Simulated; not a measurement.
Reactions of C2H4F3GaO (`FC(F)(F)C[O][GaH2]`).

Isolated molecules relaxed with PBE0-D4/def2-TZVP; ΔE leaves out vibrations. CCSD(T)/CBS is the MP2 limit (def2-TZVPP, def2-QZVPP) plus CCSD(T) − MP2 in def2-TZVPP, frozen cores. This one scheme is used for every species. DFT in def2-TZVPP. def2 core potentials past Kr. For Ga, Sn, Ti outer-core shells are correlated without core-valence functions, which leaves a few kJ/mol of doubt a bond. Scalar relativity is left out up to krypton. One conformer a species, not always the lowest. Close contacts that the SMILES don't draw, and that count in the energies: Ga···O 2.21 Å in `OB[NH][GaH2]`.

```
                                                                                       reaction  HF/CBS(def2) (kJ/mol)  PBE-D4 (kJ/mol)  CCSD(T)/CBS(def2) (kJ/mol)
 `FC(F)(F)C[O][GaH2]` + `[Cl][SnH]([Cl])[Cl]` → `F[C](F)(F)[Sn]([Cl])([Cl])[Cl]` + `C[O][GaH2]`                     81               37                          57
              `FC(F)(F)C[O][GaH2]` + `[SiH3]N[SiH3]` → `[SiH3][N]([SiH3])[GaH2]` + `OCC(F)(F)F`                     23                8                           6
                         `FC(F)(F)C[O][GaH2]` + `[OH][AlH2]` → `[AlH2][O][GaH2]` + `OCC(F)(F)F`                    -19               -4                          -7
                                       `FC(F)(F)C[O][GaH2]` + HCl → `[Cl][GaH2]` + `OCC(F)(F)F`                    -72              -56                         -54
                                       `FC(F)(F)C[O][GaH2]` + H₂O → `OCC(F)(F)F` + `[OH][GaH2]`                      1                3                           8
                                  `FC(F)(F)C[O][GaH2]` + `C=CS` → `C=CSC(F)(F)F` + `C[O][GaH2]`                     73               43                          56
                           `FC(F)(F)C[O][GaH2]` + `[F][GaH2]` → `[F][GaH][GaH2]` + `OCC(F)(F)F`                     39               22                          32
`FC(F)(F)C[O][GaH2]` + `[OH][Ti]([F])([F])[F]` → `FC(F)(F)C[O][Ti]([F])([F])[F]` + `[OH][GaH2]`                      1               -3                          -2
                              `FC(F)(F)C[O][GaH2]` + silanol → `[SiH3][O][GaH2]` + `OCC(F)(F)F`                    -21               -9                         -11
                                   `FC(F)(F)C[O][GaH2]` + `NBO` → `OB[NH][GaH2]` + `OCC(F)(F)F`                     44               42                          34
```

Largest T1 diagnostic: 0.023, for `[OH][Ti]([F])([F])[F]`.

Wall times of runs on species here (2 to 12 atoms): PBE-D4/def2-TZVPP single point (23 runs), 0.25 to 9.6 s each on 2 to 4 threads, plus one NVIDIA H100 GPU for 2 of the runs; CCSD(T)/def2-QZVPP single point (9 runs), 0.95 s to 5.6 min each on 2 to 4 threads, plus one NVIDIA H100 GPU for 4 of the runs; CCSD(T)/def2-TZVPP single point (23 runs), 0.25 s to 3.7 min each on 2 to 4 threads, plus one NVIDIA H100 GPU for 5 of the runs; PBE0-D4/def2-TZVP vibrational analysis (22 runs), 0.8 s to 4.6 min each on 2 to 4 threads, plus one NVIDIA H100 GPU for 2 of the runs. They ran on various AMD EPYC, Arm Neoverse and Intel Xeon processors (where recorded). Some hosts and some GPUs were shared with other jobs. The program was a development build.
